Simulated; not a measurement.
Reactions of CH10N2Si2, SMILES `CN[SiH2][SiH2]N`.

Program: an electronic-structure code. Geometries: PBE0-D4/def2-TZVP. ΔE: electronic, gas phase. CCSD(T)/CBS adds triple-zeta CCSD(T) − MP2 to the extrapolated MP2 energy (def2 sets, frozen cores). This one scheme is used for every species, atoms too. Functionals use def2-TZVPP. Open shells (•) are unrestricted, without spin–orbit coupling. Spin–orbit coupling would lower the free atoms: a little for C, Si. Each species was taken in one conformer, which may not be the lowest.

```json
{"reaction": "`CN[SiH2][SiH2]N` + `C[SiH2]N` → `C[SiH](N)[SiH2]N` + `CN[SiH3]`", "CCSD/CBS(def2) (eV)": "0.00", "ωB97X-V (eV)": "0.00", "PBE0-D4 (eV)": "0.00"}
{"reaction": "`CN[SiH2][SiH2]N` → `CN[SiH2]N` + `[SiH2]`", "CCSD/CBS(def2) (eV)": "2.07", "ωB97X-V (eV)": "2.27", "PBE0-D4 (eV)": "2.36"}
{"reaction": "`CN[SiH2][SiH2]N` → C• + 10 H• + 2 N• + 2 Si•", "CCSD/CBS(def2) (eV)": "51.70", "ωB97X-V (eV)": "52.67", "PBE0-D4 (eV)": "52.04"}
{"reaction": "`CN[SiH2][SiH2]N` + CH₃NH₂ → `CN[SiH2]NC` + `N[SiH3]`", "CCSD/CBS(def2) (eV)": "-0.80", "ωB97X-V (eV)": "-0.74", "PBE0-D4 (eV)": "-0.63"}
{"reaction": "`CN[SiH2][SiH2]N` + CH₃SH → `CS[SiH2][SiH2]N` + CH₃NH₂", "CCSD/CBS(def2) (eV)": "-0.20", "ωB97X-V (eV)": "-0.19", "PBE0-D4 (eV)": "-0.28"}
{"reaction": "`CN[SiH2][SiH2]N` → `N[SiH2][SiH3]` + `C=N`", "CCSD/CBS(def2) (eV)": "1.67", "ωB97X-V (eV)": "1.74", "PBE0-D4 (eV)": "1.82"}
```

Q: Give the CCSD(T)/CBS values in the same order. (Best estimate.)

A: The calculation gave: 0.00, 2.13, 52.32, -0.78, -0.23, 1.67 eV.

Largest T1 diagnostic: 0.014, for `[SiH2]`.

Wall-clock times of runs on species here (3 to 15 atoms): PBE0-D4/def2-TZVPP single point (13 runs), 0.25 to 12 s each on 2 to 4 threads, plus one NVIDIA H100 GPU for 3 of the runs; PBE0-D4/def2-TZVP vibrational analysis (8 runs), 0.9 s to 2.8 min each on 2 to 4 threads. They ran on various AMD EPYC, Arm Neoverse and Intel Xeon processors (where recorded). Some hosts and some GPUs were shared with other jobs. The program was a development build.
